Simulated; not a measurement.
Species: Po+. Configuration: [Hg] 6p3 (the NIST ground configuration).

Method: scalar-relativistic Kohn-Sham, BLYP, spin-polarised, spherical densities, finite nucleus; open shells are filled with parallel spins first (spin-orbit coupling, left out, can overturn this in heavy ions); Fermi nuclear charge, rms radius 5.5628 fm; computed with a radial shooting solver on a logarithmic mesh with Libxc functionals.

Energy parts (eV):
part                       energy
total                  -603718.69
kinetic                 686711.23
electron-nucleus      -1509714.28
Hartree                 230266.28
exchange-correlation    -10981.93

Orbitals (lengths in bohr, moments of r in powers of bohr; r(max) is where P^2 peaks):
orbital,occ.,eigenvalue (eV),<r^4>,<r>,<r^2>,r(max)
1s up,1,-93227.32,3.136e-07,0.01554,0.0003356,0.009481
1s down,1,-93227.26,3.136e-07,0.01554,0.0003356,0.009481
2s up,1,-16834.47,0.00004478,0.06539,0.005075,0.05526
2s down,1,-16834.45,0.00004478,0.06539,0.005075,0.05526
2p up,3,-14367.90,0.00003775,0.05967,0.004358,0.04622
2p down,3,-14367.86,0.00003775,0.05967,0.004358,0.04622
3s up,1,-4091.890,0.001599,0.1687,0.03258,0.1559
3s down,1,-4091.859,0.001599,0.1687,0.03258,0.1559
3p up,3,-3389.314,0.001804,0.1711,0.03395,0.1565
3p down,3,-3389.279,0.001804,0.1711,0.03395,0.1565
3d up,5,-2692.786,0.001385,0.1551,0.02814,0.1275
3d down,5,-2692.754,0.001385,0.1551,0.02814,0.1275
4s up,1,-957.6245,0.03435,0.3702,0.1546,0.3496
4s down,1,-957.5715,0.03434,0.3702,0.1546,0.3496
4p up,3,-727.3687,0.04636,0.3954,0.1776,0.3696
4p down,3,-727.3126,0.04635,0.3954,0.1776,0.3696
4d up,5,-467.0784,0.06131,0.4143,0.1979,0.3748
4d down,5,-467.0157,0.06130,0.4143,0.1979,0.3748
4f up,7,-181.3284,0.09151,0.4291,0.2191,0.3345
4f down,7,-181.2576,0.09145,0.4290,0.2190,0.3345
5s up,1,-180.0298,0.7674,0.8091,0.7329,0.7527
5s down,1,-179.8788,0.7668,0.8092,0.7329,0.7528
5p up,3,-114.4040,1.343,0.9208,0.9549,0.8390
5p down,3,-114.2547,1.335,0.9202,0.9532,0.8392
5d up,5,-41.4971,4.218,1.177,1.598,0.9978
5d down,5,-41.1555,4.045,1.169,1.572,0.9969
6s up,1,-25.3690,31.57,2.023,4.599,1.784
6s down,1,-23.9074,31.34,2.010,4.553,1.765
6p up,3,-13.4598,92.51,2.611,7.715,2.239
6p down,0,-11.8763,104.9,2.663,8.090,2.232

The highest occupied level is 6p up at -13.460 eV. The spin density at the nucleus is -14.23 e/bohr^3 (1s -1.16, 2s 0.39, 3s 0.41, 4s 0.21, 5s 0.95, 6s -15.03). Spin moment in Bohr magnetons: 3. The electron density at the nucleus is 3.489e+06 e/bohr^3 (large components only). Summed over all electrons, <r^2> = 62.35 bohr^2, which gives a Langevin (diamagnetic) susceptibility term of -49.4 x 10^-6 cm^3/mol. The density falls to 0.001 e/bohr^3 at r = 4.34 bohr. For comparison, the ionisation energy in NIST's Atomic Spectra Database is 19 eV (semi-empirical). In exact Kohn-Sham theory the highest level is minus the ionisation energy, but local and semilocal functionals leave it too shallow, through self-interaction and a potential that decays too fast; potentials with the right tail come closer.

The run behind this needed 0.26 s (wall time) on one thread (processor not recorded).
